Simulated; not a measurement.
A made-up structure of C3H5B, closed shell:

B1  (-1.316, -0.572, 0.594)
C2  (-0.743, 0.444, 0.015)
C3  (0.368, 0.577, -0.341)
C4  (1.224, -0.414, -0.157)
H5  (-1.881, -1.353, 1.071)
H6  (-1.336, 1.385, -0.217)
H7  (0.503, 1.594, -0.805)
H8  (2.025, -0.205, -0.460)
H9  (1.156, -1.455, 0.300)
(Å)

It is relaxed with PBE-D4/def2-SVP and then PBE0-D4/def2-TZVP. Atoms count as bonded within 1.22 times the sum of their covalent radii (H–H: 0.88 Å). The end point is not checked to be a true minimum.

Problem. Does its bonding change? (A judgement: the text doesn't fix the answer.)

Solution. The calculation gives: No: no bond forms or breaks.

Where it ends: The first stage lowers the energy by 5.30 eV in 10 steps. It ends as C₃H₅B ([BH][CH][CH][CH2]):
```tsv
atom	x (Å)	y (Å)	z (Å)
B1	-1.6529	-0.5822	0.6873
C2	-0.8815	0.3874	0.0764
C3	0.4902	0.5519	-0.3639
C4	1.4745	-0.3420	-0.2534
H5	-2.3982	-1.3315	1.2000
H6	-1.5462	1.2459	-0.0998
H7	0.7226	1.5060	-0.8290
H8	2.4697	-0.1190	-0.6168
H9	1.3218	-1.3164	0.1992
```

Labels in which every atom is bracketed show which atoms are joined, not bond orders.

For scale, one of the runs: PBE0-D4/def2-TZVP relaxation, 154 basis functions, launched by `dft run in.yaml --threads 2 --pin off --events-out ev --progress --plain --max-ram 4352MiB`. The run took about 24 s on 2 CPU threads of an Intel Xeon Platinum 8259CL (shared host).
